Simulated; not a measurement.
The numbers below are computed, except where a source is named.
Problem. Coulomb parameter of the 4f shell of the dysprosium ion Dy2+ in the model configuration [Xe] 4f8.5 6s1.5, as a second difference U = [E(n + 0.5) + E(n - 0.5) - 2 E(n)] / (0.5)^2 with all orbitals relaxed. "Bare": the charge of the atom changes with n. "Screened": the 6s shell takes up the change at fixed total charge, which measures U(4f,4f) + U(6s,6s) - 2 U(4f,6s). Level of theory: scalar-relativistic Kohn-Sham, PBE, spin-unpolarised, spherical densities, finite nucleus; Fermi nuclear charge, rms radius 5.2218 fm (a radial shooting solver on a logarithmic mesh with Libxc functionals). Estimate both.

Solution. U(bare) = 18.788 eV, U(screened by 6s) = 8.268 eV, against the Slater integral F0(4f,4f) = 32.162 eV with frozen orbitals.

Run times: 5 timed runs behind this took 0.19 to 0.2 s of wall time each (median 0.19 s), on one thread (processor not recorded).
